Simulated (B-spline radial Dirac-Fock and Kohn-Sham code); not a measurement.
Two-hole binding energies of Pa⁸⁺

System: protactinium as Pa⁸⁺ in the configuration [Xe] 4f14 5d10 6s2 6p3.

Input file task.json (cfg lists n, l and occupation; rrms is the nuclear radius in fm):

```json
{"items": [{
  "Z": 91,
  "q": 8,
  "cfg": [[1, 0, 2], [2, 0, 2], [2, 1, 6], [3, 0, 2], [3, 1, 6], [3, 2, 10], [4, 0, 2], [4, 1, 6], [4, 2, 10], [4, 3, 14], [5, 0, 2], [5, 1, 6], [5, 2, 10], [6, 0, 2], [6, 1, 3]],
  "A": 231,
  "rrms": 5.6995,
  "do": ["binding", "quiet", "double"]
}]}
```

Run with: `python xray_run.py task.json out`

Method: multi-electron Dirac-Fock with separately optimised hole states, Breit and Lamb-shift corrections added in first order. Computed with a B-spline atomic structure program. U is the two-hole binding energy less the two single-hole energies, the effective repulsion of the holes after relaxation. Each two-hole energy is an average over J within one jj subconfiguration.

```csv
holes,E(a) (eV),E(b) (eV),E(ab) (eV),U (eV)
1s⁻¹ 2p1/2⁻¹,112708.7,20428.1,133753.6,616.7
1s⁻¹ 3p1/2⁻¹,112708.7,5126.3,118027.5,192.4
1s⁻¹ 3d5/2⁻¹,112708.7,3558.6,116406.0,138.7
2s⁻¹ 2p3/2⁻¹,21229.3,16845.7,38351.1,276.1
2p3/2⁻²,16845.7,16845.7,34005.5,314.2
2s⁻¹ 3p1/2⁻¹,21229.3,5126.3,26499.7,144.0
2p1/2⁻¹ 3s⁻¹,20428.1,5487.6,26053.1,137.4
2s⁻¹ 3p3/2⁻¹,21229.3,4296.0,25651.9,126.6
2s⁻¹ 3d5/2⁻¹,21229.3,3558.6,24924.0,136.0
2p1/2⁻¹ 3d3/2⁻¹,20428.1,3725.7,24296.2,142.4
3p1/2⁻¹ 3p3/2⁻¹,5126.3,4296.0,9517.0,94.7
3d3/2⁻²,3725.7,3725.7,7560.6,109.2
4f5/2⁻²,481.8,481.8,1008.9,45.2
5d5/2⁻²,201.7,201.7,?,?
```

Question: Give the missing two-hole energy and U.

Answer: E(ab) = 426.2 eV and U = 22.7 eV.
